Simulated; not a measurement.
Task: Charge is removed step by step from the 6p down level of Bk+, starting from [Hg] 5f9 6p(up 3, down 3) 7s1. Level of theory: scalar-relativistic Kohn-Sham, BLYP, spin-polarised, spherical densities, finite nucleus; open shells are filled with parallel spins first (spin-orbit coupling, left out, can overturn this in heavy ions); Fermi nuclear charge, rms radius 5.82 fm (estimated from 0.836 A^(1/3) + 0.57 fm) (a radial shooting solver on a logarithmic mesh with Libxc functionals). At the starting occupation the eigenvalue is -28.949 eV. Estimate the energy to remove one whole electron from this level, the eigenvalue at the end, and how far E(n) bends from a straight line.

Result: Delta-SCF 34.173 eV; final eigenvalue -39.662 eV; the deviation from the straight line is -1.340 eV at 0.5 electron removed, the largest on the grid computed. Slater's transition state (half an electron removed) gives 34.187 eV. Integrating minus the eigenvalue over the occupation (Janak's theorem) gives 34.226 eV. In this scalar-relativistic scheme the density is built from large components alone, so the theorem holds only approximately. The mean slope of the eigenvalue, de/dn, is 10.7 eV per electron.

Run times: 5 timed runs behind this needed 0.35 to 0.36 s of wall time each (median 0.35 s), on one thread (processor not recorded).
